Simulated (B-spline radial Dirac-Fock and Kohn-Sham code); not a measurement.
## Relativistic shifts of the levels of Ac²⁺

System: Ac²⁺, configuration 1s2 2s2 2p6 3s2 3p6 3d10 4s2 4p6 4d10 4f14 5s2 5p6 5d10 6s2 6p6 7s1.

Both columns are ΔSCF binding energies of the configuration average from an atomic code on a B-spline grid: non-relativistic Hartree-Fock with a point nucleus, and Dirac-Fock with a finite nucleus and the Coulomb interaction alone, averaged over the two j levels with weights 2j+1.

| shell | Hartree-Fock (eV) | Dirac-Fock (eV) | shift (eV) | shift (%) |
| --- | --- | --- | --- | --- |
| 1s | 94342.7 | 107429.5 | +13086.83 | +13.87 |
| 2s | 16380.8 | 19963.8 | +3583.04 | +21.87 |
| 2p | 15803.0 | 17027.5 | +1224.48 | +7.75 |
| 3s | 4138.4 | 5050.7 | +912.32 | +22.05 |
| 3p | 3858.7 | 4204.5 | +345.77 | +8.96 |
| 3d | 3341.8 | 3309.5 | -32.32 | -0.97 |
| 4s | 1063.3 | 1303.1 | +239.89 | +22.56 |
| 4p | 934.9 | 1018.9 | +83.97 | +8.98 |
| 4d | 697.8 | 682.8 | -15.04 | -2.16 |
| 4f | 369.5 | 333.9 | -35.62 | -9.64 |
| 5s | 250.5 | 302.1 | +51.62 | +20.61 |
| 5p | 200.0 | 212.8 | +12.81 | +6.41 |
| 5d | 111.3 | 103.0 | -8.25 | -7.41 |
| 6p | 38.02 | 38.84 | +0.83 | +2.17 |
| 7s | 15.12 | 16.62 | +1.50 | +9.89 |

Relativity binds 1s, 2s, 2p, 3s, 3p, 4s, 4p, 5s, 5p, 6p, 7s more strongly, among those listed most of all 4s in relative terms, and 3d, 4d, 4f, 5d more weakly, because the contracted s and p shells screen the nucleus better.

Values without a named source are computed, but for edge energies of neutral atoms, which are taken from tables.
